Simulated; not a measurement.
def2 core potentials replace the inner electrons of Sb.

**SbSi16H36 nanodot (central Si replaced) (charge 0, multiplicity 2)**

The numbers are results of PBE-D3(BJ)/def2-SVP, not measurements.

```json
{
  "highest_occupied_spin_orbital": "-4.28 eV",
  "dipole_moment": "1.17 D",
  "vertical ionisation energy (Delta-SCF)": "5.92 eV",
  "vertical electron affinity (Delta-SCF)": "2.20 eV",
  "total_energy": "-4889.9251 Ha"
}
```

```xyz
53

Sb    -0.0002    -0.0454    -0.3859
Si    -1.3825    -1.3902     1.3521
Si    -2.0084     1.6632    -1.2848
Si     1.9546    -1.8361    -1.1243
Si     1.3607     1.4797     1.2277
Si    -3.1744    -2.3317     0.1484
Si    -2.5968     0.4887    -3.2395
Si    -2.2641     0.0637     2.9743
Si    -3.9869     2.4341    -0.2636
Si     0.6683    -3.5371    -2.1201
Si    -0.1366    -3.1168     2.3497
Si    -0.6843     3.4482    -2.0521
Si     0.0908     3.3032     2.0345
Si     3.6919    -2.6838     0.2166
Si     2.9177    -0.7202    -2.9658
Si     2.2598     0.3632     3.0909
Si     3.1876     2.2653    -0.0341
H     -2.6649    -3.0055    -1.0961
H     -4.1518    -1.2558    -0.2370
H     -3.8805    -3.3511     1.0031
H     -1.3446     0.0321    -3.9432
H     -3.3872     1.3596    -4.1821
H     -3.4242    -0.7270    -2.9154
H     -1.1766     0.8934     3.6006
H     -3.2763     0.9824     2.3483
H     -2.9404    -0.7394     4.0556
H     -3.7104     3.2781     0.9505
H     -4.7524     3.2738    -1.2584
H     -4.8581     1.2733     0.1353
H      1.5420    -4.4247    -2.9689
H     -0.3689    -2.8963    -3.0077
H     -0.0425    -4.3933    -1.1068
H      1.0333    -2.5796     3.1236
H      0.3592    -4.0806     1.3085
H     -1.0487    -3.8525     3.2980
H     -0.0132     4.1704    -0.9112
H      0.3953     2.9033    -2.9521
H     -1.4991     4.4516    -2.8275
H      0.7094     4.6005     1.5871
H     -1.3355     3.2469     1.5626
H      0.1023     3.2669     3.5410
H      4.6262    -1.5659     0.5952
H      4.4769    -3.7134    -0.5603
H      3.1708    -3.3341     1.4687
H      4.1299     0.0745    -2.5597
H      3.3338    -1.7121    -4.0223
H      1.9066     0.2212    -3.5705
H      3.1641     1.3415     3.7980
H      3.0722    -0.8315     2.6772
H      1.1848    -0.0693     4.0490
H      3.7633     3.4885     0.6304
H      4.2518     1.2031    -0.1049
H      2.7552     2.6208    -1.4312
```
Charge 0, spin multiplicity 2.
